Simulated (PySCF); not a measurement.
B(H)3(AsH3) (AsBH6), SMILES B.[AsH3] (of its parts, which are bonded in the computed structure), neutral, multiplicity 1. The structure is a stationary point at PBE0-D3(BJ)/def2-TZVP.

All values below come from PySCF with PBE0-D3(BJ)/def2-TZVP.

Harmonic wavenumbers (cm⁻¹): 187, 335, 335, 453, 784, 784, 907, 1018, 1018, 1069, 1141, 1141, 2286, 2299, 2299, 2465, 2559, 2559. Rotational constants (GHz): 53.37, 8.427, 8.427; symmetry number 3.

### Question
Work out the zero-point energy and the ideal-gas rigid-rotor harmonic-oscillator thermochemistry at 298.15 K and 1 atm.

### Answer
ZPE = ½ Σ hcν = ½ × 23636 cm⁻¹ = 33.79 kcal/mol. H − E(el) = 37.39 kcal/mol. Entropy in cal/(mol K): translation 39.46, rotation 19.78, vibration 6.45, total 65.69. G − E(el) = 17.80 kcal/mol. Cp = 17.75 cal/(mol K).
